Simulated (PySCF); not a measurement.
Isomers of C5H6N2O2, mass 126.043 u with the commonest isotopes. Computed with PBE0/pcSseg-1 in PySCF (dipole) on a GFN2-xTB geometry, gas phase. One conformer each, none proved a minimum here; rigid rotors.

Task: Order these by rotational constant C, largest first.
A. `[CH3:1][O:2][C:3](=[O:4])[c:5]1[cH:6][cH:7][nH:8][n:9]1` with C1–O2–C3–O4 0°, O2–C3–C5–C6 180°
B. `[CH:1]#[C:2][CH:3]([C:4]([NH2:5])=[O:6])[C:7]([NH2:8])=[O:9]` with C2–C3–C4–N5 63°, C3–C4–N5–H 175° and 16°, C2–C3–C7–N8 115°, C3–C7–N8–H -179° and 0°
C. `[CH3:1][n:2]1[n:3][c:4]([OH:5])[cH:6][cH:7][c:8]1=[O:9]` with N3–C4–O5–H 0°

Result: B (1183 MHz), C (1012 MHz), A (877.8 MHz).

Task: Order these by rotational constant A, largest first.
A. `[CH3:1][C:2](=[O:3])[c:4]1[n:5][o:6][c:7]([CH3:8])[n:9]1` with C1–C2–C4–N5 180°
B. `[CH3:1][n:2]1[n:3][c:4]([OH:5])[cH:6][cH:7][c:8]1=[O:9]` with N3–C4–O5–H 0°
C. `[CH3:1][O:2][C:3](=[O:4])[c:5]1[cH:6][cH:7][nH:8][n:9]1` with C1–O2–C3–O4 0°, O2–C3–C5–C6 180°
D. `[CH:1]#[C:2][CH:3]([C:4]([NH2:5])=[O:6])[C:7]([NH2:8])=[O:9]` with C2–C3–C4–N5 63°, C3–C4–N5–H 175° and 16°, C2–C3–C7–N8 115°, C3–C7–N8–H -179° and 0°

Result: C (4709 MHz), A (4176 MHz), B (3208 MHz), D (1916 MHz).

Task: Order these by dipole moment, largest first.
A. `[CH3:1][c:2]1[cH:3][nH:4][c:5]([C:6](=[O:7])[OH:8])[n:9]1` with N4–C5–C6–O7 0°, C5–C6–O8–H 180°
B. `[CH3:1][C:2](=[O:3])[c:4]1[n:5][o:6][c:7]([CH3:8])[n:9]1` with C1–C2–C4–N5 180°
C. `[CH3:1][n:2]1[n:3][c:4]([OH:5])[cH:6][cH:7][c:8]1=[O:9]` with N3–C4–O5–H 0°
D. `[CH3:1][O:2][C:3](=[O:4])[c:5]1[cH:6][cH:7][nH:8][n:9]1` with C1–O2–C3–O4 0°, O2–C3–C5–C6 180°

Result: B (5.00 D), D (3.06 D), C (2.92 D), A (2.26 D).

```tsv
SMILES	point group	Ia (u·Å²)	Ib (u·Å²)	Ic (u·Å²)	κ	μa (D)	μb (D)	μc (D)
COC(=O)c1cc[nH]n1	Cs	107.33	471.54	575.71	-0.90	2.74	1.36	0.00
C#CC(C(N)=O)C(N)=O	C1	263.82	334.27	427.04	-0.10	3.00	0.31	0.62
CC(=O)c1noc(C)n1	Cs	121.02	452.19	566.99	-0.86	3.63	3.45	0.00
Cn1nc(O)ccc1=O	–	157.55	344.76	499.17	-0.59	2.62	1.29	0.00
Cc1c[nH]c(C(=O)O)n1	Cs	119.93	459.07	575.88	-0.87	1.25	1.88	0.00
```

Cost: 5 timed runs behind this (PBE0/pcSseg-1 NMR shielding; inputs of 15 atoms) took 19 to 41 s of wall time each (median 27 s), on one thread of Arm Neoverse V1 (where recorded). Some hosts were shared, so the times are rough.
